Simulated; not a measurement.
Consider the formal exchange of groups at the Si–H bond: `O[SiH2][SiH2][SiH3]` + `C=CCC(F)S` → `O[SiH2][SiH]([SiH3])S` + `C=CCCF`.

Gas-phase electronic energies from the program, PBE0-D4/def2-TZVP geometries. CBS: MP2 limit from def2 TZ/QZ plus the TZ coupled-cluster correction, frozen cores. One conformer a species, not always the lowest.

```json
{"species": "`O[SiH2][SiH2][SiH3]`", "CCSD(T)/def2-TZVPP energy (Eh)": "-947.13252"}
{"species": "`C=CCC(F)S`", "CCSD(T)/def2-TZVPP energy (Eh)": "-653.79175"}
{"species": "`O[SiH2][SiH]([SiH3])S`", "CCSD(T)/def2-TZVPP energy (Eh)": "-1344.90369"}
{"species": "`C=CCCF`", "CCSD(T)/def2-TZVPP energy (Eh)": "-256.05826"}
```

(1) Work out ΔE.

Largest T1 diagnostic among the species: 0.013.

Results:

(1) ΔE = (-1344.90369) + (-256.05826) − (-947.13252) − (-653.79175) = -0.03768 Eh = -23.6 kcal/mol. CCSD(T)/CBS gives -24.3 kcal/mol.

In def2-TZVPP, CCSD(T) changes the Hartree–Fock value by +2.7 kcal/mol (the triples alone add +0.6 kcal/mol) and MP2 changes it by +1.7 kcal/mol. From PBE to PBE0 (25 % exact exchange), in def2-TZVPP and without D4, ΔE moves by −1.3 kcal/mol.

Wall-clock times of runs on species here: PBE0-D4/def2-TZVP vibrational analysis (2 runs), 1.9 to 2.4 min each. They ran on 4 threads of Arm Neoverse V1 (where recorded). Some shared hosts; development build.
